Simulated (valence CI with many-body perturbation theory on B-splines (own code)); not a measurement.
## Mt XCVII: electric-dipole lines

Calculated by valence CI with perturbative core correlation (CI+MBPT): three valence electrons over a frozen Dirac-Fock core [Ne], radial functions for each j: 11 s, 11 p, 9 d, 7 f, 5 g, 2 h, 1 i, with the one-electron correlation potential Σ1, the two-electron term Σ2, the three-electron term Σ3, Breit, model QED; selected CI, second order for the rest (own B-spline code, finite nucleus).

The last digits are not significant, and no measured levels were compared; by estimate large intervals hold to a few tenths of a per cent, small ones and those within an open d or f shell to about a per cent.

Lines 151 to 200 of 244 in falling wavelength, among levels below 56080 × 10³ cm⁻¹, chosen from the strongest by gf and those to the six lowest levels. Wavelengths and rates use the calculated energies. Electric multipoles are in the length gauge, E1 and E2 with the static RPA response of the core. Weak lines are less certain than strong ones. Lines between different terms over intervals too small for the method are left out, as are lines whose strength nearly cancels. The highest levels of a list are the least certain.

Levels are named by their leading jj configuration (3d3/2^4 stands for four electrons in 3d with j = 3/2), which in mixed levels can hold well under half, so a name can repeat and another be missing. Letters in brackets count levels of one name in rising energy.

| λ vac (Å) | Upper | Lower | A (s⁻¹) | log gf | Branch % |
| --- | --- | --- | --- | --- | --- |
| 4.195 | (3p1/2 3p3/2 3d5/2) J=5/2 [b] | (3s 3p1/2 3d5/2) J=5/2 [a] | 2.12e+13 | -0.48 | 26.8 |
| 4.193 | (3p1/2 3p3/2^2) J=3/2 | (3s 3p1/2 3p3/2) J=3/2 [a] | 1.10e+13 | -0.93 | 12.3 |
| 4.193 | (3s 3p3/2 3d3/2) J=3/2 [b] | (3s 3p1/2 3p3/2) J=1/2 | 8.10e+13 | -0.07 | 33.3 |
| 4.192 | (3p1/2 3p3/2 3d3/2) J=5/2 [b] | (3s 3p1/2 3d3/2) J=5/2 | 4.97e+13 | -0.10 | 36.4 |
| 4.188 | (3p1/2 3p3/2 3d3/2) J=1/2 [b] | (3p1/2^2 3p3/2) J=3/2 | 7.14e+13 | -0.43 | 70.7 |
| 4.185 | (3s 3p3/2 3d3/2) J=5/2 [b] | (3s 3p1/2 3p3/2) J=5/2 | 1.03e+14 | 0.21 | 61.9 |
| 4.184 | (3s 3p1/2 3d3/2) J=1/2 | (3s 3p1/2^2) J=1/2 | 1.09e+14 | -0.24 | 99.9 |
| 4.180 | (3s 3d3/2 3d5/2) J=5/2 [b] | (3s 3p1/2 3d5/2) J=3/2 | 5.81e+13 | -0.04 | 34.5 |
| 4.179 | (3p1/2 3d3/2^2) J=1/2 | (3p1/2^2 3d3/2) J=3/2 | 8.30e+13 | -0.36 | 99.6 |
| 4.179 | (3s 3d3/2 3d5/2) J=5/2 [a] | (3s 3p1/2 3d5/2) J=5/2 [a] | 8.29e+13 | 0.11 | 82.7 |
| 4.177 | (3s 3d3/2^2) J=1/2 | (3s 3p1/2 3d3/2) J=3/2 [b] | 1.44e+14 | -0.12 | 51.9 |
| 4.175 | (3s 3d3/2 3d5/2) J=7/2 [b] | (3s 3p1/2 3d5/2) J=5/2 [b] | 1.18e+14 | 0.39 | 80.1 |
| 4.175 | (3p1/2 3d3/2^2) J=3/2 | (3p1/2^2 3d3/2) J=3/2 | 1.63e+14 | 0.23 | 99.7 |
| 4.174 | (3s 3d3/2 3d5/2) J=5/2 [b] | (3s 3p1/2 3d5/2) J=5/2 [b] | 8.28e+13 | 0.11 | 49.1 |
| 4.171 | (3s 3p3/2 3d3/2) J=1/2 [a] | (3s 3p1/2 3p3/2) J=3/2 [a] | 8.22e+13 | -0.37 | 96.3 |
| 4.167 | (3s 3d3/2 3d5/2) J=9/2 | (3s 3p1/2 3d5/2) J=7/2 | 1.50e+14 | 0.59 | 98.4 |
| 4.165 | (3s 3p3/2 3d3/2) J=3/2 [a] | (3s 3p1/2 3p3/2) J=3/2 [a] | 1.58e+14 | 0.22 | 88.2 |
| 4.163 | (3p1/2 3p3/2 3d5/2) J=3/2 [b] | (3s 3p1/2 3d5/2) J=5/2 [a] | 1.39e+13 | -0.84 | 20.8 |
| 4.162 | (3s 3d3/2 3d5/2) J=3/2 [a] | (3s 3p1/2 3d5/2) J=5/2 [a] | 8.53e+13 | -0.05 | 92.8 |
| 4.160 | (3s 3d3/2 3d5/2) J=3/2 [b] | (3s 3p1/2 3d5/2) J=3/2 | 1.03e+14 | 0.03 | 60.4 |
| 4.160 | (3s 3d3/2 3d5/2) J=7/2 [a] | (3s 3p1/2 3d5/2) J=5/2 [a] | 2.57e+13 | -0.27 | 25.5 |
| 4.154 | (3s 3d3/2 3d5/2) J=3/2 [b] | (3s 3p1/2 3d5/2) J=5/2 [b] | 6.23e+13 | -0.19 | 36.5 |
| 4.154 | (3s 3p3/2 3d3/2) J=3/2 [b] | (3s 3p1/2 3p3/2) J=3/2 [b] | 1.19e+14 | 0.09 | 48.9 |
| 4.153 | (3s 3d3/2^2) J=3/2 | (3s 3p1/2 3d3/2) J=3/2 [a] | 1.03e+14 | 0.03 | 66.6 |
| 4.150 | (3s 3d3/2 3d5/2) J=7/2 [b] | (3s 3p1/2 3d5/2) J=7/2 | 2.56e+13 | -0.28 | 17.4 |
| 4.150 | (3p1/2 3p3/2 3d3/2) J=3/2 [b] | (3p1/2^2 3p3/2) J=3/2 | 1.03e+14 | 0.03 | 43.3 |
| 4.149 | (3s 3d3/2 3d5/2) J=5/2 [b] | (3s 3p1/2 3d5/2) J=7/2 | 9.52e+12 | -0.83 | 5.6 |
| 4.149 | (3p1/2 3p3/2^2) J=1/2 | (3s 3p1/2 3p3/2) J=3/2 [a] | 6.05e+09 | -4.51 | 0.0 |
| 4.147 | (3s 3p1/2 3d3/2) J=3/2 [b] | (3s 3p1/2^2) J=1/2 | 2.06e+14 | 0.33 | 99.9 |
| 4.147 | (3s 3p3/2 3d3/2) J=1/2 [b] | (3s 3p1/2 3p3/2) J=1/2 | 1.34e+14 | -0.16 | 42.9 |
| 4.144 | (3s^2 3d3/2) J=3/2 | (3s^2 3p1/2) J=1/2 | 2.08e+14 | 0.33 | 100.0 |
| 4.141 | (3s 3p3/2 3d3/2) J=5/2 [b] | (3s 3p1/2 3p3/2) J=3/2 [a] | 1.80e+13 | -0.56 | 10.8 |
| 4.141 | (3s 3d3/2^2) J=1/2 | (3s 3p1/2 3d3/2) J=1/2 | 1.31e+14 | -0.17 | 47.5 |
| 4.141 | (3s 3d3/2 3d5/2) J=1/2 | (3s 3p1/2 3d5/2) J=3/2 | 1.76e+14 | -0.04 | 97.6 |
| 4.130 | (3s 3p3/2 3d3/2) J=5/2 [c] | (3s 3p1/2 3p3/2) J=3/2 [b] | 1.91e+13 | -0.53 | 6.5 |
| 4.123 | (3s 3p3/2 3d3/2) J=3/2 [b] | (3s 3p1/2 3p3/2) J=5/2 | 9.94e+09 | -3.99 | 0.0 |
| 4.118 | (3s 3d3/2^2) J=5/2 | (3p1/2^2 3p3/2) J=3/2 | 7.03e+12 | -0.97 | 2.5 |
| 4.113 | (3s 3d3/2 3d5/2) J=5/2 [b] | (3s 3p1/2 3d5/2) J=5/2 [a] | 1.50e+13 | -0.64 | 8.9 |
| 4.111 | (3s 3d3/2^2) J=5/2 | (3s 3p1/2 3d3/2) J=5/2 | 7.11e+13 | 0.03 | 25.0 |
| 4.108 | (3s 3p3/2 3d3/2) J=1/2 [b] | (3s 3p1/2 3p3/2) J=3/2 [b] | 1.18e+12 | -2.22 | 0.4 |
| 4.100 | (3s 3p3/2 3d3/2) J=5/2 [c] | (3s 3p1/2 3p3/2) J=5/2 | 3.56e+13 | -0.27 | 12.0 |
| 4.096 | (3p1/2 3p3/2 3d3/2) J=3/2 [b] | (3s 3p1/2 3d3/2) J=3/2 [a] | 1.82e+13 | -0.74 | 7.6 |
| 4.081 | (3s 3p3/2 3d3/2) J=3/2 [b] | (3s 3p1/2 3p3/2) J=3/2 [a] | 5.62e+12 | -1.25 | 2.3 |
| 4.065 | (3s 3d3/2^2) J=5/2 | (3s 3p1/2 3d3/2) J=3/2 [a] | 3.98e+12 | -1.23 | 1.4 |
| 4.058 | (3s 3p3/2 3d3/2) J=5/2 [c] | (3s 3p1/2 3p3/2) J=3/2 [a] | 1.88e+12 | -1.56 | 0.6 |
| 4.037 | (3s 3p3/2 3d3/2) J=1/2 [b] | (3s 3p1/2 3p3/2) J=3/2 [a] | 9.64e+10 | -3.33 | 0.0 |
| 3.642 | (3s 3p3/2 3d5/2) J=5/2 [a] | (3s 3p1/2 3p3/2) J=3/2 [b] | 2.69e+11 | -2.49 | 1.3 |
| 3.619 | (3s 3p3/2 3d5/2) J=3/2 [a] | (3s 3p1/2 3p3/2) J=3/2 [b] | 5.56e+11 | -2.36 | 3.6 |
| 3.618 | (3s 3p3/2 3d5/2) J=5/2 [a] | (3s 3p1/2 3p3/2) J=5/2 | 7.61e+11 | -2.05 | 3.6 |
| 3.606 | (3s 3p3/2 3d5/2) J=7/2 [a] | (3s 3p1/2 3p3/2) J=5/2 | 4.53e+11 | -2.15 | 8.0 |

Timing: the run behind this took 1.7 min of wall time on one thread of Arm Neoverse V1. The host was shared, so the time is rough.
